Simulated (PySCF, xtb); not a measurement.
Ga2(mu-H)2(F)4 (F4Ga2H2), SMILES [F][GaH][F].[F][GaH][F] (of the two monomers; the molecule is their bridged dimer), neutral, multiplicity 1.

Harmonic wavenumbers (cm⁻¹) from xtb with GFN2-xTB at its own minimum, in rising order: 49, 56, 85, 94, 143, 148, 154, 255, 285, 317, 391, 397, 456, 458, 492, 494, 1972, 1974.

**Question.** What does TPSSh-D3(BJ)/def2-SVP run with PySCF give at its own minimum? (An estimate is asked for; the answer gives what the named calculation found.)

**Answer.** 51, 114, 130, 182, 241, 247, 341, 428, 476, 505, 549, 550, 566, 571, 714, 715, 2113, 2114. Paired by order, the mean absolute difference is 133 cm⁻¹ and the zero-point energies are 11.7 and 15.2 kcal/mol.
